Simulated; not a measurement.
Gas-phase electronic energies from the program, PBE0-D4/def2-TZVP geometries. CCSD(T)/CBS adds triple-zeta CCSD(T) − MP2 to the extrapolated MP2 energy (def2 sets, frozen cores). This one scheme is used for every species. DFT in def2-TZVPP. B3LYP here is the variant with VWN-RPA as its local correlation; programs differ in this. For Ga outer-core shells are correlated without core-valence functions, which leaves a few kJ/mol of doubt a bond. Scalar relativity is left out up to krypton. Each species was taken in one conformer, which may not be the lowest. Close contacts that the SMILES don't draw, and that count in the energies: Ga···S 2.62 Å in `S[CH2][GaH2]`.

Reaction (substitution at a C–N bond): `N[CH2][GaH2]` + H₂S → `S[CH2][GaH2]` + NH₃

`N[CH2][GaH2]`:

Z-matrix (Å, degrees):
```
C
Ga 1 1.977
N 1 1.457 2 112.4
H 1 1.105 2 107.6 3 127.7
H 1 1.096 2 106.7 3 -119.7
H 2 1.575 1 119.4 3 -18.4
H 2 1.573 1 120.6 3 163.5
H 3 1.013 1 111.7 2 172.0
H 3 1.011 1 111.6 2 52.0
```

H₂S:

Z-matrix (Å, degrees):
```
S
H 1 1.341
H 1 1.341 2 92.3
```

`S[CH2][GaH2]`:

Z-matrix (Å, degrees):
```
C
Ga 1 1.974
S 1 1.841 2 86.7
H 1 1.086 2 123.6 3 -112.7
H 1 1.089 2 115.8 3 105.7
H 2 1.566 1 117.0 3 84.2
H 2 1.562 1 117.8 3 -90.7
H 3 1.343 1 97.2 2 -79.3
```

NH₃:

```xyz
4

N     0.048   -0.097    0.260
H    -0.753   -0.546   -0.166
H    -0.133    0.899    0.258
H     0.839   -0.257   -0.352
```

```tsv
level	ΔE (kJ/mol)
B3LYP-D4	-49.7
PBE	-56.4
RPA@PBE/def2-TZVPP	-50.6
CCSD/CBS(def2)	-52.1
```

Task: What does CCSD(T)/CBS give? (Best estimate.)

Result: the program gave: -57.4 kJ/mol. The listed levels differ from it by 7.7, 1.0, 6.8, 5.3 kJ/mol.

Largest T1 diagnostic among the species: 0.013.

From r2SCAN to r2SCAN0 (25 % exact exchange), in def2-TZVPP and without D4, ΔE moves by +3.5 kJ/mol. In def2-TZVPP, CCSD(T) changes the Hartree–Fock value by −21.6 kJ/mol (the triples alone add −5.3 kJ/mol) and MP2 changes it by −27.9 kJ/mol. The D4 term adds −4.3 kJ/mol with B3LYP and −2.1 kJ/mol with PBE0; it sums over pairs of atoms, weighted by their polarisabilities, and B3LYP, whose exchange is more repulsive, gets the larger term.

CCSD(T)/CBS has its own doubt, a few kJ/mol and more with outer-core shells, so smaller differences from it don't rank the levels.

Wall times of runs on species here (3 to 9 atoms): PBE0-D4/def2-TZVPP single point (4 runs), 0.25 to 3.3 s each; B3LYP-D4/def2-TZVPP single point (4 runs), 0.25 to 4.8 s each; PBE0-D4/def2-TZVP relaxation (4 runs), 0.6 to 24 s each; CCSD(T)/def2-TZVPP single point (4 runs), 0.3 to 63 s each; PBE0-D4/def2-TZVP vibrational analysis (4 runs), 2.9 to 93 s each. They ran on 2 threads of various AMD EPYC, Arm Neoverse and Intel Xeon processors (where recorded). Some hosts were shared, and the program was a development build.
